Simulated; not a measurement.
A single point on C4H7B (`BC=C1CC1`).

```yaml
crystal:
  periodic: [false, false, false]
  atoms:
    - {symbol: B, position_ang: [-1.948429, -1.036365, 0.055581]}
    - {symbol: C, position_ang: [-0.642875, -0.817267, -0.704132]}
    - {symbol: C, position_ang: [0.293689, 0.004619, -0.225897]}
    - {symbol: C, position_ang: [0.702286, 0.914724, 0.832643]}
    - {symbol: C, position_ang: [1.602976, 0.624807, -0.367631]}
    - {symbol: H, position_ang: [-2.129298, -0.460076, 1.090120]}
    - {symbol: H, position_ang: [-2.796868, -1.772643, -0.359999]}
    - {symbol: H, position_ang: [-0.426822, -1.314111, -1.648638]}
    - {symbol: H, position_ang: [0.226206, 1.888049, 0.889851]}
    - {symbol: H, position_ang: [0.983083, 0.496726, 1.793758]}
    - {symbol: H, position_ang: [1.728155, 1.403915, -1.113019]}
    - {symbol: H, position_ang: [2.484995, 0.012322, -0.208837]}
basis:
  gaussian: {orbitals: def2-QZVPP}
correlation: {method: mp2}
```

```sh
$ dft run in.yaml --threads 4 --pin off --events-out ev --progress --plain --max-ram 10444MiB
```

Output, abridged:

```
Functional definition: HF
2936 factors; integrals over basis functions are off by at most 1.1e-3 eV
mean field evaluation 1: about -4900.1503 eV, gradient 3.6e1 eV
mean field evaluation 2: about -4900.2789 eV, gradient 3.6e1 eV
mean field evaluation 4: about -4904.0064 eV, gradient 4.2e0 eV
mean field evaluation 8: about -4904.0662 eV, gradient 3.8e-1 eV
mean field -4904.06686572 eV, -180.2211332192 hartree, gradient 2.2e-6 eV, S^2 0.000000; 0 other end points of the search recorded, 0 dependent functions left out
5 core orbitals not correlated: weight in the atoms' cores, before any rotation towards them, 1.000 or more for the frozen orbitals, at most 0.000 for the correlated occupied ones
reference -4904.06686572 eV, -180.2211332192 hartree; 13, 13 occupied and 477, 477 virtual orbitals, 2936 factors
second order -21.61760256 eV of doubles, -0.00000000 eV of singles
Total energy: -4925.68446827 eV, -181.0155654602 hartree
```

It took 17 s on 4 threads of an Arm Neoverse V2 on a shared host, with 3.3 GiB of host memory at the peak.
